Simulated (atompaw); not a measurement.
Po: PAW (atompaw) pseudisation with LDA (PW92), scalar-relativistic reference atom.

Input for atompaw 4.2.0.5:

```
Po 84
LDA-PW scalarrelativistic loggrid 2001 logderivrange -4 5 226
6 6 5 4 0 0
6 1 4
0 0 0
c
c
c
c
c
v
c
c
c
c
v
c
c
v
c
2
2.20 1.70 1.95 1.65
y
1.3
n
y
0.65
n
y
-1.75
n
modrrkj vanderbiltortho besselshape
3 0.5 troulliermartins
0.90
2.20
2.20
2.20
2.05
2.20
PWSCFOUT
UPFDX 0.0125d0 UPFXMIN -7.d0 UPFZMESH 84.d0
END
```

Command:

```bash
atompaw < Po.input > Po.log
```

The program printed (summary file):

```
[... start of the log left out ...]
   Valence                  :     -920.76536624620280

 PAW parameters:
       lmax =            2
         rc =    2.2028306506059501
        irc =         1480
   rc_shape =    1.7068008292813721
    rc_vloc =    1.9591782365567478
    rc_core =    1.6603688564020571
   Vloc: Norm-conserving Troullier-Martins with l= 3;e=   5.0000E-01
   Projector type: modified RKKJ projectors + Vanderbilt ortho.
   Bessel compensation charge shape zeroed at   1.7068E+00

 Number of basis functions     6
 No.   n  nodes  l      Energy         Cp coeff         Occ
  1    6    5    0   -0.1263901E+01 -0.1195924E+01  0.2000000E+01
  2  999    6    0    0.1300000E+01 -0.5105011E-03  0.0000000E+00
  3    6    4    1   -0.4270788E+00  0.1944430E+02  0.4000000E+01
  4  999    5    1    0.6500000E+00  0.4338733E+01  0.0000000E+00
  5    5    2    2   -0.2450119E+01  0.1359686E+02  0.1000000E+02
  6  999    3    2   -0.1750000E+01  0.3748793E+01  0.0000000E+00

 Eigenvalues of overlap operator (in the basis of projectors):
    1       -3.40205552E-01
    2       -8.80649541E-04
    3        8.39681470E-01
    4        4.90039032E+00
    5        3.32464781E+03
    6        3.58150553E+05

The overlap operator has at least one negative eigenvalue!
It might be not positive definite...
Program is stopping.
This probably means that your projectors are too similar
or that your PAW basis is incomplete.
Advice: try to change your input parameters (f.i. : reference energies).
```

The run stopped because the overlap operator built from these waves and projectors is not positive definite.

The run took about 6.1 s on one core of a shared server CPU.
